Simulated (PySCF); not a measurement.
Isomers of C2H12SSi4, one GFN2-xTB conformer each. Single-point energies are computed at PBE0/pcSseg-1 (PySCF, gas phase, no added dispersion term), electronic only.

Question: Rank them by PBE0/pcSseg-1 energy, lowest first (kJ/mol).
A. `[CH3:1][CH2:2][Si@:3]1([SiH3:4])[SiH2:5][SiH2:6][S:7]1` with C1–C2–Si3–Si4 68°
B. `[CH2:1]=[CH:2][S:3][SiH2:4][SiH2:5][SiH2:6][SiH3:7]` with C1–C2–S3–Si4 -2°, C2–S3–Si4–Si5 -174°, S3–Si4–Si5–Si6 40°, Si4–Si5–Si6–Si7 143°
C. `[CH3:1][S:2][Si@@H:3]1[SiH2:4][CH2:5][SiH2:6][SiH2:7]1` with C1–S2–Si3–Si4 61°, S2–Si3–Si4–C5 -145°, Si3–Si4–C5–Si6 42°, Si4–C5–Si6–Si7 -41°, C5–Si6–Si7–Si3 19°
D. `[CH3:1][S:2][Si@H:3]1[SiH2:4][Si@H:5]([CH3:6])[SiH2:7]1` with C1–S2–Si3–Si4 67°
E. `[CH3:1][S:2][CH2:3][SiH:4]1[SiH2:5][SiH2:6][SiH2:7]1` with C1–S2–C3–Si4 65°, S2–C3–Si4–Si5 169°
F. `[SH:1][SiH:2]1[SiH2:3][CH2:4][SiH2:5][CH2:6][SiH2:7]1` with H–S1–Si2–Si3 -60°, S1–Si2–Si3–C4 161°, Si2–Si3–C4–Si5 -53°, Si3–C4–Si5–C6 70°, C4–Si5–C6–Si7 -70°

Answer: F (0.0), A (13.3), C (50.3), D (73.4), E (179.6), B (205.4).

As drawn, the lowest has an S–H bond and an Si–C bond, which the highest lacks; the highest has a C=C bond outside aromatic rings, which the lowest lacks. GFN2-xTB itself gives, in the same order: 33.3, 0.0, 81.3, 147.2, 236.1, 130.3. GFN2-xTB puts CC[Si@]1([SiH3])[SiH2][SiH2]S1 lowest instead; measured from each level's own lowest isomer, the values differ by up to 75.1 kJ/mol (C=CS[SiH2][SiH2][SiH2][SiH3]: 130.3 against 205.4).

Question: Which frontier levels, dipoles and rotational constants go with these structures?

Answer: 
| SMILES | HOMO (eV, PBE0/pcSseg-1) | LUMO (eV) | dipole (D) | A, B, C (MHz) |
| --- | --- | --- | --- | --- |
| S[SiH]1[SiH2]C[SiH2]C[SiH2]1 | -6.89 | -0.92 | 2.38 | 1404, 715.3, 513.6 |
| CC[Si@]1([SiH3])[SiH2][SiH2]S1 | -6.92 | -1.36 | 2.30 | 1258, 712.4, 616.5 |
| CS[Si@@H]1[SiH2]C[SiH2][SiH2]1 | -6.54 | -1.41 | 1.70 | 1428, 706.6, 582.8 |
| CS[Si@H]1[SiH2][Si@H](C)[SiH2]1 | -6.56 | -1.64 | 1.76 | 1826, 597.9, 505.4 |
| CSC[SiH]1[SiH2][SiH2][SiH2]1 | -6.22 | -1.68 | 1.12 | 1832, 550.6, 454.4 |
| C=CS[SiH2][SiH2][SiH2][SiH3] | -6.53 | -1.17 | 1.00 | 2567, 344.3, 320.3 |

Timing: 6 timed runs behind this (PBE0/pcSseg-1 NMR shielding; inputs of 19 atoms) needed 44 s to 1.7 min of wall time each (median 58 s), on one thread of Arm Neoverse N1 or Arm Neoverse V2. The hosts were shared with other jobs, which can slow a run.
